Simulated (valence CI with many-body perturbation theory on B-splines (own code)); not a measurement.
**Hs⁷⁴⁺: key properties**

Level of theory: configuration interaction combined with many-body perturbation theory (CI+MBPT): six valence electrons over a frozen Dirac-Fock core [Ar] 3d10, a basis of 9 s, 9 p, 8 d, 6 f, 3 g, 1 h functions for each j, with the one-electron correlation potential Σ1 (screened to all orders), the two-electron term Σ2, the three-electron term Σ3, Breit, model QED; selected single and double excitations, second order for the rest, scaled by the run's own slope (own B-spline code, finite nucleus).

No measured spectrum was set against this ion. As an estimate, large intervals hold to a few tenths of a per cent, small ones and those within an open d or f shell to about a per cent. Among the levels kept, up to 690 cm⁻¹ of a level comes from second order outside the variational space, and about a tenth of that is noise between levels of different J, which matters for small intervals.

Levels are named by their leading jj configuration (3d3/2^4 stands for four electrons in 3d with j = 3/2), which in mixed levels can hold well under half, so a name can repeat and another be missing.

Rates and lifetimes use the calculated energies. Strong lines usually hold to 10 to 20 %, long lifetimes can be off by a factor of two.

Task: What is the ground level?

Result: (4s^2 4p1/2^2 4p3/2^2) J=2, composition 67 % 4s²4p⁴ ³P + 33 % 4s²4p⁴ ¹D, g = 1.324.

Task: What is the ionisation energy?

Result: 5886.6 eV; NIST lists 5880 ± 90 eV (theoretical).

Task: Name the longest-lived excited levels whose lifetime is computed, and their main decay.

Result: (4s^2 4p1/2^2 4p3/2 4d3/2) J=0 at 287.7 eV lives 18.6 s, mostly by E2 to (4s^2 4p1/2^2 4p3/2 4d3/2) J=2; (4s^2 4p1/2^2 4p3/2^2) J=0 at 15.2 eV lives 83.7 ms, mostly by E2 to (4s^2 4p1/2^2 4p3/2^2) J=2; (4s^2 4p1/2^2 4p3/2 4d5/2) J=4 at 425.5 eV lives 67.6 ns, mostly by M1 to (4s^2 4p1/2^2 4p3/2 4d3/2) J=3.

Task: Where does the other parity begin?

Result: At (4s^2 4p1/2^2 4p3/2 4d3/2) J=2, 282.4 eV.

Task: What are the static dipole polarisabilities of the lowest levels?

Result: (4s^2 4p1/2^2 4p3/2^2) J=2 0.00498; (4s^2 4p1/2^2 4p3/2^2) J=0 0.00497 bohr³, of which the core gives 0.000322.

Task: How well does LS coupling describe the low levels?

Result: Among the lowest 20 levels the leading LS term, summed over configurations, holds 43 % on average. For single configurations the figures are 41 % in LS and 91 % in jj coupling. Terms mix most in the J = 2 level at 726.1 eV, where the leading one holds 22 %.

Task: Among levels below 1072.9 eV, which E1 lines absorb most strongly from the ground level?

Result: to (4s^2 4p1/2 4p3/2^2 4d3/2) J=3 at 1.162 nm, f = 0.788; to (4s^2 4p1/2 4p3/2^2 4d3/2) J=2 at 1.159 nm, f = 0.702; to (4s^2 4p1/2^2 4p3/2 4d5/2) J=3 at 2.752 nm, f = 0.497.

The run behind this needed 12 min of wall time on one thread of Intel Xeon at 2.3 GHz. The host was shared, so the time is rough.
